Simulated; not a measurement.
Results of a calculation; reference values are marked as such.
Coulomb parameter of the 5f shell of the curium ion Cm+ in the model configuration [Rn] 5f5 7s2 7p2, as a second difference U = [E(n + 0.5) + E(n - 0.5) - 2 E(n)] / (0.5)^2 with all orbitals relaxed. "Bare": the charge of the atom changes with n. "Screened": the 7p shell takes up the change at fixed total charge, which measures U(5f,5f) + U(7p,7p) - 2 U(5f,7p). Level of theory: scalar-relativistic Kohn-Sham, r2SCAN, spin-unpolarised, spherical densities, finite nucleus; meta-GGA in the generalised Kohn-Sham scheme; Fermi nuclear charge, rms radius 5.8153 fm (a radial shooting solver on a logarithmic mesh with Libxc functionals).

\begin{tabular}{lrr}
case & configuration & E - E(n) (eV) \\ \hline
start & [Rn] 5f5 7s2 7p2 & 0.000 \\
bare +0.5 & [Rn] 5f5.5 7s2 7p2 & -13.018 \\
bare -0.5 & [Rn] 5f4.5 7s2 7p2 & 16.501 \\
screened +0.5 & [Rn] 5f5.5 7s2 7p1.5 & -9.659 \\
screened -0.5 & [Rn] 5f4.5 7s2 7p2.5 & 11.265 \\
\end{tabular}

U(bare) = 13.933 eV, U(screened by 7p) = 6.424 eV, against the Slater integral F0(5f,5f) = 22.053 eV with frozen orbitals.

Run times: 5 timed runs behind this took 0.12 to 0.13 s of wall time each (median 0.12 s), on one thread (processor not recorded).
